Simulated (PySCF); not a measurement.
Molecule: `InChI=1S/C5H8O2/c1-3-4-7-5(2)6/h3H,1,4H2,2H3`.

Mapped SMILES: `[CH2:1]=[CH:2][CH2:3][O:4][C:5]([CH3:6])=[O:7]` (H(Xn): hydrogen on atom n). Ha(C1) is cis to C3; Hb(C1) is trans to C3.

Geometry PBE0-D3(BJ)/def2-SVP throughout; GIAO in PySCF 2.14, gas phase, one conformer, non-relativistic; equivalent atoms averaged; basis pcSseg-1.

(1) How do the absolute shieldings σ depend on the functional? (a selection of nuclei; ppm; last column core-seconds on shared hosts with different chips, so compare them loosely; the GGAs took longer than the global hybrids here, which isn't the general rule, and the cause wasn't traced)

(2) Which nucleus among those listed moves most, in ppm?

Answers

(1) 
```csv
functional,kind,C5,C1,C3,O4,H(C2),Ha(C1),Hb(C1),H(C3),H(C6),core-s
PBE,GGA,10.6,49.8,112.9,93.8,25.24,25.48,25.64,26.69,29.27,22
BP86,GGA,10.0,49.5,112.5,94.5,25.33,25.55,25.72,26.75,29.32,21
OPBE,GGA,22.8,59.9,121.0,104.2,25.24,25.45,25.59,26.74,29.30,28
KT2,GGA,20.8,61.1,117.8,102.1,25.39,25.64,25.80,26.73,29.27,22
PBE0,global hybrid,11.0,51.9,119.1,109.6,25.28,25.47,25.65,26.83,29.31,17
mPW1PW91,global hybrid,9.9,51.1,118.3,109.0,25.36,25.53,25.71,26.89,29.36,13
BHandHLYP,global hybrid,6.5,50.7,119.8,121.5,25.52,25.70,25.91,27.08,29.46,13
wB97X-D,range-separated hybrid,9.9,51.2,119.4,115.1,25.43,25.57,25.76,26.98,29.42,21
```

(2) O4 (ester alkoxy oxygen): from 93.8 ppm with PBE to 121.5 ppm with BHandHLYP. The smallest spread is 0.19 ppm, at H(C6). Proton shifts span only some 12 ppm, so a few tenths of a ppm matter as much there as several ppm in carbon.
